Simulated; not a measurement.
Reactions of `[F][Mg][F]`.

Computed with an electronic-structure code on PBE0-D4/def2-TZVP structures; ΔE is electronic, products minus reactants. CCSD(T)/CBS adds triple-zeta CCSD(T) − MP2 to the extrapolated MP2 energy (def2 sets, frozen cores). This one scheme is used for every species, atoms too. Functionals use def2-TZVPP. Open shells (•) are unrestricted, without spin–orbit coupling. Spin–orbit coupling would lower the free atoms: a little for F. def2 core potentials past Kr. For Br, In, Mg outer-core shells are correlated without core-valence functions, so the limit isn't a true one: a few kJ/mol of doubt a bond, and 10 to 20 or more in all where bonds break to atoms. Scalar relativity is left out up to krypton. One conformer a species, not always the lowest.

```
                                                                       reaction  PBE0-D4 (kcal/mol)  CCSD/CBS(def2) (kcal/mol)
                `[F][Mg][F]` + `FC1=N[SiH]1Cl` → `[F][Mg][Cl]` + `FC1=N[SiH]1F`               -14.2                      -15.5
                                    `[F][Mg][F]` + `CC` → `C[CH2][Mg][F]` + H–F                47.4                       49.2
            `[F][Mg][F]` + `C[CH2][AlH][Br]` → `C[CH2][Mg][F]` + `[F][AlH][Br]`                 3.1                        2.4
                                `[F][Mg][F]` + `COC=O` → `C[O][Mg][F]` + `O=CF`                24.6                       24.5
                                     `[F][Mg][F]` + CH₃OH → `C[O][Mg][F]` + H–F                14.3                       13.5
`[F][Mg][F]` + `C[CH2][In]([F])[CH2]C` → `C[CH2][Mg][F]` + `C[CH2][In]([F])[F]`                27.0                       28.9
                                                `[F][Mg][F]` → 2 F• + Mg (atom)               235.7                      244.7
                            `[F][Mg][F]` + `O[SiH3]` → `[F][Mg][O][SiH3]` + H–F                 5.8                        4.1
```

Q: Give the CCSD(T)/CBS values in the same order. (Best estimate.)

A: the program gave: -14.6, 48.2, 2.3, 24.9, 13.4, 28.8, 249.0, 4.1 kcal/mol.

Largest T1 diagnostic: 0.016, for `O=CF`.

Wall-clock times of runs on species here (2 to 16 atoms): PBE0-D4/def2-TZVPP single point (17 runs), 0.15 to 7 s each on 2 to 4 threads, plus one NVIDIA H100 GPU for one of the runs; PBE0-D4/def2-TZVP vibrational analysis (17 runs), 1.2 s to 3.5 min each on 2 to 4 threads, plus one NVIDIA H100 GPU for one of the runs. They ran on various AMD EPYC and Arm Neoverse processors (where recorded). Some hosts and some GPUs were shared, and the program was a development build.
